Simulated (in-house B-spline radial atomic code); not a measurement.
The outermost shell (largest non-relativistic mean radius) with and without relativity; Dirac values are averaged over j. Computed with a B-spline radial code for spherical atoms: non-relativistic Hartree-Fock and Dirac-Hartree-Fock, averages of the configuration (point nuclei without relativity, finite nuclei with it).

| ion | configuration | outermost shell | radius non-relativistic (bohr) | radius Dirac (bohr) | radius change (%) | level non-relativistic (eV) | level Dirac (eV) | spin-orbit splitting (eV) |
| --- | --- | --- | --- | --- | --- | --- | --- | --- |
| K | [Ar] 4s1 | 4s | 5.2437 | 5.224 | -0.3759 | -4.013 | -4.0281 | - |
| Kr | [Ar] 3d10 4s2 4p6 | ? | ? | ? | ? | ? | ? | ? |
| Zr | [Kr] 4d2 5s2 | ? | ? | ? | ? | ? | ? | ? |
| Ru | [Kr] 4d7 5s1 | 5s | 3.8772 | 3.6971 | -4.6439 | -5.698 | -6.0737 | - |
| At | [Xe] 4f14 5d10 6s2 6p5 | 6p | 2.7022 | 2.6242 | -2.8849 | -10.337 | -10.486 | 3.4753 |
| Fm | [Rn] 5f12 7s2 | 7s | 4.9327 | 4.1322 | -16.228 | -4.575 | -5.5498 | - |
| Rg | [Rn] 5f14 6d10 7s1 | 7s | 4.0523 | 2.6217 | -35.303 | -5.470 | -11.432 | - |
| Fl | [Rn] 5f14 6d10 7s2 7p2 | 7p | 3.7465 | 3.552 | -5.1924 | -6.172 | -6.5675 | 4.6598 |

Problem. Fill in the row of Kr.

Solution. outermost shell: 4p; radius non-relativistic (bohr): 1.9516; radius Dirac (bohr): 1.944; radius change (%): -0.39106; level non-relativistic (eV): -14.264; level Dirac (eV): -14.243; spin-orbit splitting (eV): 0.73927.

Problem. Fill in the row of Zr.

Solution. outermost shell: 5s; radius non-relativistic (bohr): 4.0777; radius Dirac (bohr): 3.9791; radius change (%): -2.4201; level non-relativistic (eV): -5.676; level Dirac (eV): -5.859.

Timing: 16 timed runs behind this took 0.04 to 2.6 s of wall time each (median 0.6 s), on one thread (processor not recorded).
